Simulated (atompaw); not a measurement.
# How hard is this terbium (Tb) PAW (atompaw) potential?

- Element: Tb (Z = 65)
- Generator: atompaw 4.2.0.5
- Type: PAW
- Functional: PBE
- Relativity: scalar-relativistic
- Frozen core: [Xe]
- Valence charge: 11
- Reference configuration: 4f9 5d0 6s1.5 6p0 (charge +0.5)
- Partial waves: 6s (bound): rc 3.00 bohr; 6s channel at 2.35 Ry: rc 3.00 bohr; 6p (bound, empty): rc 3.00 bohr; 6p channel at 1.65 Ry: rc 3.00 bohr; 5d (bound, empty): rc 3.00 bohr; 5d channel at 3.05 Ry: rc 3.00 bohr; 4f (bound): rc 1.60 bohr; 4f channel at 0.15 Ry: rc 1.60 bohr
- Local potential: ultrasoft scheme with l = 4 at 1 Ry, radius 2.20 bohr
- Core correction: smooth core density matched at 1.38 bohr
- Augmentation charge: besselshape compensation charge, radius 2.50 bohr; PAW radius 3.00 bohr; waves and projectors: custom polynom2 7 10 vanderbiltortho

The pseudo-atom Hamiltonian at the reference potential is diagonalised in spherical Bessel functions j_l(qr) that vanish at 20 bohr, with q² up to the cutoff. All-electron valence levels (Ry): 6s -0.4512, 6p -0.2348, 5d -0.2931, 4f -0.4450.

Problem. How do the lowest levels (Ry) of each channel move with the cutoff, and are there ghosts?

Solution.

```csv
cutoff (Ry),s #1,s #2,p #1,p #2,d #1,f #1,f #2,Σ f·Δε (mRy)
8,-0.4510,-0.0956,-0.7633,-0.2341,-0.2796,0.0144,0.1123,4130.7
18,-1.0906,-0.4511,-0.9900,-0.2347,-0.2918,-0.2574,0.0149,1684.2
35,-1.1146,-0.4512,-0.9964,-0.2348,-0.2930,-0.4291,0.0147,139.2
55,-1.1151,-0.4512,-0.9964,-0.2348,-0.2931,-0.4342,0.0147,93.2
90,-1.1152,-0.4512,-0.9964,-0.2348,-0.2931,-0.4369,0.0147,69.0
140,-1.1152,-0.4512,-0.9964,-0.2348,-0.2931,-0.4382,0.0147,57.0
230,-1.1152,-0.4512,-0.9964,-0.2348,-0.2931,-0.4431,0.0147,12.6
400,-1.1152,-0.4512,-0.9964,-0.2348,-0.2931,-0.4446,0.0147,0.0
```

Result: ghost states, extra bound levels that the all-electron valence spectrum of the same l lacks: s at -15.2 eV, p at -13.6 eV (a true bound ghost makes a file unfit for plane-wave use); 10 mRy is reached at 300 Ry and 1 mRy at over 300 Ry.

Timing: the atompaw run behind this took 12 s on one thread (processor not recorded).
